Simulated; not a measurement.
Reactions of CH$_{4}$BClSe, SMILES `CB(Cl)[SeH]`.

Isolated molecules relaxed with PBE0-D4/def2-TZVP; ΔE leaves out vibrations. CBS: MP2 limit from def2 TZ/QZ plus the TZ coupled-cluster correction, frozen cores. This one scheme is used for every species. For Ge, Se outer-core shells are correlated without core-valence functions, which leaves a few kJ/mol of doubt a bond. Scalar relativity is left out up to krypton. Each species was taken in one conformer, which may not be the lowest.

| reaction | CCSD/CBS(def2) (kJ/mol) | CCSD(T)/CBS(def2) (kJ/mol) |
| --- | --- | --- |
| `CB(Cl)[SeH]` + CH₃NH₂ → `CNB(C)Cl` + H₂Se | -68 | -66 |
| `CB(Cl)[SeH]` + `C[CH2][Ge][OH]` → `C[CH2][Ge][O]C` + `ClB[SeH]` | 102 | 103 |
| `CB(Cl)[SeH]` + `F[SiH2]F` → `F[SiH](F)[SeH]` + `CBCl` | 10 | 13 |
| `CB(Cl)[SeH]` + `C1CO1` → `[SeH]C1CO1` + `CBCl` | 119 | 120 |

Largest T1 diagnostic: 0.014, for `C[CH2][Ge][O]C`.

Wall-clock times of runs on species here: PBE0-D4/def2-TZVP vibrational analysis (12 runs), 4.1 s to 2.7 min each. They ran on 2 to 4 threads of various AMD EPYC, Arm Neoverse and Intel Xeon processors (where recorded), plus one NVIDIA H100 GPU for one of the runs. Some shared hosts and GPUs; development build.
